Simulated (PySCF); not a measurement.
Structure problem from calculated spectra and properties.

Elements present: C, Cl, H and O. Monoisotopic mass: 148.0291 u.

- Rotational structure: rotational constants A, B, C: 2.452, 0.701, 0.616 GHz [GFN2-xTB]
- Dipole: 2.57 D [PBE0/pcSseg-1]
- 1H NMR: chemical shifts (computed TMS as zero) by class: 6.25 (1 H), 5.49 (1 H), 4.05 (2 H), 2.49 (2 H), 1.20 (3 H) ppm [GIAO PBE0/pcSseg-1]
- NMR, other nuclei: isotropic shieldings of nuclei other than C and H, by class: -109 (1 O), 85 (1 O), 811 (1 Cl) ppm [GIAO PBE0/pcSseg-1]
- 13C NMR: chemical shifts (computed TMS as zero) by class: 178.4 (1 C), 159.7 (1 C), 112.8 (1 C), 53.2 (1 C), 32.1 (1 C), 10.5 (1 C) ppm [GIAO PBE0/pcSseg-1]

The electronic properties come from PySCF, for the isolated species, density fitting. Levels stand in brackets. Geometry: GFN2-xTB, one conformer, isolated molecule. NMR values are class means; diastereotopic atoms form classes of their own.

Question: Which formula fits the mass and the elements?

Answer: C6H9ClO2 (calculated 148.0291). No other formula that holds each of these elements comes within 0.0003 u with a fitting electron parity and a possible valence count.

Question: Propose a structure and show how it fits.

Answer: Numbering: `[CH2:1]=[C:2]([CH2:3][Cl:4])[O:5][C:6](=[O:7])[CH2:8][CH3:9]`. Its formula, C6H9ClO2, gives 2 degrees of unsaturation: 0 rings and 2 π bonds in the structure found. 6 carbons fall into 6 classes; from least to most shielded: ester carbonyl carbon [C6] (178.4 ppm), vinylic carbon bearing oxygen [C2] (159.7 ppm), terminal =CH2 carbon [C1] (112.8 ppm), sp3 C–Cl carbon [C3] (53.2 ppm), sp3 carbon next to a carbonyl [C8] (32.1 ppm), methyl carbon [C9] (10.5 ppm). Hydrogen classes from least to most shielded: 1 H on a terminal =CH2 carbon, C1 (6.25 ppm), 1 H on a terminal =CH2 carbon, C1 (5.49 ppm), 2 H on an sp3 C–Cl carbon, C3 (4.05 ppm), 2 H on an sp3 carbon next to a carbonyl, C8 (2.49 ppm), 3 H on a methyl carbon, C9 (1.20 ppm, a mean of values up to 0.6 ppm apart in this geometry). The other shieldings belong to: -109 ppm, ester carbonyl oxygen [O7]; 85 ppm, ester single-bonded oxygen [O5]; 811 ppm, alkyl chlorine [Cl4]. The optimised geometry has point group C1 and is an asymmetric top. Structure: `C(C(OC(=C)CCl)=O)C`. Computed isomers that give other values at the same levels: `CO[C@H]1C[C@@H](C(=O)Cl)C1` (13C chemical shifts (computed TMS as zero) by class: 185.6 (1 C), 71.3 (1 C), 57.5 (1 C), 41.2 (1 C), 35.3 (2 C) ppm); `CO[C@@]1(C)C[C@@H]1C(=O)Cl` (13C chemical shifts (computed TMS as zero) by class: 182.1 (1 C), 76.2 (1 C), 57.5 (1 C), 40.0 (1 C), 31.3 (1 C), 15.2 (1 C) ppm); `CO[C@@H]1C[C@]1(C)C(=O)Cl` (13C chemical shifts (computed TMS as zero) by class: 180.4 (1 C), 76.4 (1 C), 61.7 (1 C), 35.4 (1 C), 29.8 (1 C), 23.8 (1 C) ppm). The assignments are read from this structure; whether some other isomer fits the data as well wasn't checked.

Shape of the structure used: `[CH2:1]=[C:2]([CH2:3][Cl:4])[O:5][C:6](=[O:7])[CH2:8][CH3:9]`: C1–C2–C3–Cl4 -99°, C1–C2–O5–C6 28°, C2–O5–C6–O7 -1°, O5–C6–C8–C9 -169°.

Time and hardware: 4 timed runs behind this (PBE0/pcSseg-1 NMR shielding; inputs of 18 atoms) took 29 s to 1.8 min of wall time each, on one thread of AMD EPYC 9R45 or Arm Neoverse N1 (where recorded). Some hosts were shared with other jobs, which can slow a run.
